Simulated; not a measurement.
CH7BSSi can be A, `CB([SiH3])S`, or B, `[SiH3]CBS`.

Program: an electronic-structure code. Geometries: PBE0-D4/def2-TZVP. ΔE: electronic, gas phase. CCSD(T)/CBS adds triple-zeta CCSD(T) − MP2 to the extrapolated MP2 energy (def2 sets, frozen cores). Functionals use def2-TZVPP. B3LYP here is the variant with VWN-RPA as its local correlation; programs differ in this. Each species was taken in one conformer, which may not be the lowest.

Which isomer does CCSD(T)/CBS put lower? Give the gap. (Best estimate.)

Computed: B, by 5.5 kcal/mol.

Give E(B) − E(A) in kcal/mol with BLYP-D4, CCSD(T)/def2-SVP, B3LYP, r2SCAN-D4, PBE-D4, MP2/def2-TZVPP, B3LYP-D4. (An estimate is asked.)

The calculation gave: BLYP-D4 -4.2, CCSD(T)/def2-SVP -4.1, B3LYP -4.8, r2SCAN-D4 -4.7, PBE-D4 -3.1, MP2/def2-TZVPP -6.9, B3LYP-D4 -4.8. None reverses the order clearly.

Does the order hold for the free energy at 298.15 K (harmonic terms from PBE0-D4)? (Best estimate.)

The calculation gave: Yes: G(B) − G(A) = -5.1 kcal/mol, for one conformer each. Modes under 60 cm⁻¹, often nearly free rotors, make the harmonic entropy too high.

Largest T1 diagnostic: 0.014.

Leaving LDA and LC-ωPBE aside and taking each functional with its dispersion term where it has one, the values, not all of them listed here, spread over 3.1 kcal/mol, from ωB97M-V to PBE-D4. At CCSD(T), def2-SVP lies +1.4 kcal/mol from the extrapolated value and def2-TZVPP −0.1 kcal/mol.

Wall times of runs on species here (11 atoms): BLYP-D4/def2-TZVPP single point (2 runs), 2.9 to 3.4 s each; PBE0-D4/def2-TZVPP single point (2 runs), 4.2 to 4.9 s each; B97M-V/def2-TZVPP single point (2 runs), 12 to 15 s each; CCSD(T)/def2-TZVPP single point (2 runs), 5.2 to 7.6 min each. They ran on 2 threads of AMD EPYC 7R32 or Arm Neoverse V1. The hosts were shared, and the program was a development build.
